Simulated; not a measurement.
Species: the plutonium ion Pu11+. Configuration: [Hg] 5f1 6p2 (the NIST ground configuration). All-electron calculation, Dirac Kohn-Sham, PBE, spin-unpolarised, spherical densities, point nucleus; open shells are shared between the two j in proportion to 2j + 1. Program: a radial shooting solver on a logarithmic mesh with Libxc functionals.

Normalised radial functions P(r) = r R(r) (large component), r in bohr:

```
   r/bohr * 5d5/2, o 5f5/2 (the largest magnitude, 1.15, reaches the edge; | marks zero, & curves that meet)
 0.001463                             &
 0.002236                             &
 0.003444                             &
 0.005305                             &
 0.008171                             &
  0.01259                             &
  0.01923                             o*
  0.02963                             o  *
  0.04563                             |o     *
  0.07029                             | o        *
   0.1083                             |     o   *
   0.1654                          *  |           o
   0.2548            *                |            o
   0.3925                         *   | o
   0.6046            o                |                        *
   0.9314   o                         |                          *
    1.435             o               |        *
    2.192                         o   |*
    3.377                             &
```

5d5/2: eigenvalue -271.30 eV, 2 radial nodes at r = 0.154, 0.417 bohr, <r> = 0.826 bohr, 90 % of the charge inside 1.19 bohr. 5f5/2: eigenvalue -162.06 eV, 1 radial node at r = 0.412 bohr, <r> = 1.03 bohr, 90 % of the charge inside 1.53 bohr.

Time and hardware: the run behind this took 0.28 s on one thread (processor not recorded).
